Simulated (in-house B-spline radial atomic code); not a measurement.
**Fr4+: [Xe] 4f14 5d10 6s2 (6p1/2)2 (6p3/2)1**

Method: Dirac-Hartree-Fock, average of the jj configuration, Fermi nucleus of rms radius 5.6951 fm. Calculated with an all-electron radial atomic-structure program (B-spline basis).

Z_r = [3n² - l(l+1)]/(2<r>); Z_e = n√(-2ε); the last column is Slater's effective charge. Values are occupation-weighted means over j. An effective charge above Z reflects the relativistic contraction of the inner shells.

```tsv
shell	electrons	ε (eV)	<r> (bohr)	Z_r	Z_e	Slater
1s	2	-101880	0.0148	101.34	86.53	86.70
2s	2	-18828	0.06146	97.63	74.40	82.85
2p	6	-16151	0.05652	88.46	68.91	82.85
3s	2	-4752.2	0.1596	84.57	56.07	75.75
3p	6	-3974.7	0.1621	77.14	51.28	75.75
3d	10	-3137.9	0.1485	70.70	45.56	65.85
4s	2	-1222.5	0.3498	68.62	37.92	59.25
4p	6	-960.54	0.3722	61.79	33.61	59.25
4d	10	-645.38	0.3903	53.81	27.55	47.85
4f	14	-314.45	0.3965	45.39	19.23	36.45
5s	2	-289.54	0.756	49.61	23.07	29.35
5p	6	-208.45	0.8471	43.09	19.57	29.35
5d	10	-107.99	1.026	33.61	14.09	15.85
6s	2	-71.535	1.708	31.61	13.76	10.30
6p	3	-54.119	1.961	27.03	11.97	10.30
```

The least bound orbital is 6p3/2 at -50.28 eV, and it is also the most diffuse (<r> = 2.083 bohr).

For the 1s electron the small component carries 11.2 % of the norm, the zero-frequency Breit interaction raises the level by 420.6 eV, self-energy by 280.1 eV, and vacuum polarisation lowers it by 64.53 eV.

The density falls to 0.001 bohr⁻³ at 3.538 bohr; Σ<r²> = 43.59 bohr² gives, by the non-relativistic formula and without the paramagnetism of open shells, a Langevin diamagnetic susceptibility of -34.52×10⁻⁶ cm³/mol.

Run time: the calculation behind this took 1.2 s (wall time) on one thread (processor not recorded).
